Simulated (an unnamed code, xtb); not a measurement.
## Relative energy of two isomers of C3H6FI

Structure a: `C[C@H](F)CI`, a singlet. Structure b: `CC(C)(F)I`, a singlet. Both are isolated molecules in the gas phase, relaxed with PBE0-D3(BJ)/def2-SVP, each in the lowest conformer that the search found.

a (Å):

```xyz
11

C    -0.2129   -0.6095    0.4966
C    -1.4120   -0.3348   -0.3764
C    -1.1943    0.7073   -1.4576
F    -1.7495   -1.4993   -1.0463
I    -0.9688    2.6944   -0.6693
H     0.6466   -0.9110   -0.1213
H    -0.4410   -1.4249    1.1971
H     0.0645    0.2824    1.0755
H    -2.2824   -0.0466    0.2392
H    -2.0624    0.7445   -2.1268
H    -0.2893    0.4958   -2.0424
```

b (Å):

```yaml
atoms:
  - { symbol: C, position_ang: [0.2750, -0.1534, -1.3175] }
  - { symbol: C, position_ang: [0.1305, 1.0569, -0.4314] }
  - { symbol: C, position_ang: [-1.2000, 1.1849, 0.2644] }
  - { symbol: F, position_ang: [0.3516, 2.1753, -1.1714] }
  - { symbol: I, position_ang: [1.7269, 0.9957, 1.1089] }
  - { symbol: H, position_ang: [0.1481, -1.0810, -0.7446] }
  - { symbol: H, position_ang: [-0.5026, -0.1043, -2.0979] }
  - { symbol: H, position_ang: [1.2592, -0.1627, -1.8035] }
  - { symbol: H, position_ang: [-1.3945, 0.3185, 0.9095] }
  - { symbol: H, position_ang: [-1.9875, 1.2433, -0.5053] }
  - { symbol: H, position_ang: [-1.2340, 2.0994, 0.8706] }
```

**Question.** Estimate E(b) − E(a) at the level CCSD(T)/def2-SVP + ΔMP2/def2-TZVPP.

**Answer.** Too close to call at this level: CCSD(T)/def2-SVP + ΔMP2/def2-TZVPP gives E(b) − E(a) = −3.60 kJ/mol.

Level by level:

| level | geometry | E(b) − E(a) (kJ/mol) | departure from the last row (kJ/mol) | job, with rough time for the two |
| --- | --- | --- | --- | --- |
| GFN2-xTB | GFN2-xTB | −3.69 | −0.09 | optimisation |
| HF/STO-3G | GFN2-xTB | −7.04 | −3.44 | single point, 0.88 s |
| r2SCAN-D4/def2-SVP | GFN2-xTB | −15.03 | −11.43 | single point, 5.2 s |
| PBE0-D3(BJ)/def2-SVP | PBE0-D3(BJ)/def2-SVP | −8.55 | −4.95 | optimisation, 45 s |
| HF/def2-SVP | PBE0-D3(BJ)/def2-SVP | +4.97 | +8.57 | part of the CCSD(T) run |
| MP2/def2-SVP | PBE0-D3(BJ)/def2-SVP | −9.27 | −5.67 | part of the CCSD(T) run |
| CCSD(T)/def2-SVP | PBE0-D3(BJ)/def2-SVP | −7.17 | −3.57 | single point |
| CCSD(T)/def2-SVP + ΔMP2/def2-TZVPP | PBE0-D3(BJ)/def2-SVP | −3.60 |  | single point, 75 s |

As drawn, both hold the same kinds of bond in the same numbers. Structure a has 1 methyl group, b 2.

The largest departure from CCSD(T)/def2-SVP + ΔMP2/def2-TZVPP is that of r2SCAN-D4/def2-SVP, 11.43 kJ/mol. The last row adds to CCSD(T) the change of the MP2 difference between the two basis sets, here +3.57 kJ/mol.

With harmonic frequencies from PBE0-D3(BJ)/def2-SVP (ideal gas, rigid rotor, one conformer each, 200 K, 1 atm): the zero-point term adds −2.87 kJ/mol; ΔH is −6.68 and ΔG −5.37 kJ/mol.

The correlated steps freeze 8 core orbitals; the filled d shell of I is correlated, in a basis made for valence electrons. Atoms past krypton carry core potentials in the def2 sets, other sets are all-electron and non-relativistic, and no spin–orbit term is included. Mirror images aren't counted in ΔG. Run with the unnamed code, xtb 6.7.1; the last row on 2 threads of Arm Neoverse V1 on a shared host.
